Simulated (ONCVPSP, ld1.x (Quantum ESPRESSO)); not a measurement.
Hardness and transferability of assorted potentials

Generated with ld1.x 7.5 (TM, RRKJ, ultrasoft, PAW), atompaw 4.2 or ONCVPSP 4.0.1. The cutoff is in Ry: for ld1.x and atompaw files where the sum of valence levels is converged to 10 mRy in a Bessel basis, for ONCV files where the hardest occupied wave has 1 mHa per electron of residual kinetic energy. The error is the largest all-electron minus pseudo excitation energy over each file’s own four to seven test configurations (ionisations up to +4, promotions, holes and added fractions of an electron), all of which were solved. The labels leave out finer settings (local radius, basis sizes, second energies), which also bear on the numbers. Spin-polarised tests are not counted. The rows are a selection from randomly drawn settings: files with unsolved tests, undetermined cutoffs or missed reference levels are left out.

A true bound ghost makes a file unfit for plane-wave use even where its test errors are small: the radial tests pick states by their node count and pass the ghost by.

| element | potential | cutoff (Ry) | largest error (meV) | bound ghosts |
| --- | --- | --- | --- | --- |
| S | ultrasoft, BLYP, non-relativistic, rc 1.40/1.35 (sp), local smoothed, core correction no, reference 3s2 3p2 | 18 | +24 | none |
| Ar | ONCV, PBE, scalar-relativistic, rc 1.25/1.45 (sp), local smoothed, core correction yes, reference 3s2 3p6, qcut 5/4.7, projectors 2/2 | 118 | +29 | none |
| Ni | ONCV, PBE, scalar-relativistic, rc 1.50/0.80/0.90 (spd), local smoothed, core correction yes, reference 3s2 3p6 3d8 4s1, qcut 8.5/9.8/19.7, projectors 2/2/1 | 258 | -5.7 | none |
| Cu | PAW, PBE, scalar-relativistic, rc 2.40/2.20/1.15/1.80 (spdf), local smoothed, core correction yes, reference 3d10 4s0 4p1 | 110 | -81 | none |
| Sr | ONCV, PBE, scalar-relativistic, rc 2.45/3.00/2.45 (spd), local d, core correction yes, reference 4s2 4p6 5s1.75 5p0.25, qcut 5.7/5.2/3.8, projectors 2/2/0 | 17 | -16 | none |
| Sr | TM, LDA (PZ), scalar-relativistic, rc 3.40/1.80/2.75 (spd), local d, core correction yes, reference 4p6 4d0.5 5s1.5 5p0 | 35 | -16 | s |
| In | RRKJ, PBE, scalar-relativistic, rc 2.05/2.95/3.15 (spd), local smoothed, core correction yes, reference 5s1 5p2 | 30 | -108 | s |
| Bi | TM, revPBE, fully relativistic, rc 1.85/1.80 (sp), local smoothed, core correction no, reference 6s2 6p3 | 40 | +144 | s, p3/2, d, p1/2 |
| Lr | ONCV, PBE, fully relativistic, rc 1.60/2.60/2.00/1.20 (spdf), local smoothed, core correction no, reference 5f13 6s2 6p6 6d1 7s2 7p1, qcut 6.2/6.6/4.2/11.7, projectors 2/2/1/1 | 133 | +57 | s |

Q: Fill in the row for Sc: TM, PBEsol, scalar-relativistic, rc 2.20/1.15/1.75 (spd), local s, core correction no, reference 3p6 3d1 4s1.5 4p0.

A: cutoff 70 Ry, largest error -681 meV, bound ghosts: none.

Cost: 10 timed runs behind this took 0.85 to 13 s of wall time each (median 2.3 s), on one thread (processor not recorded).
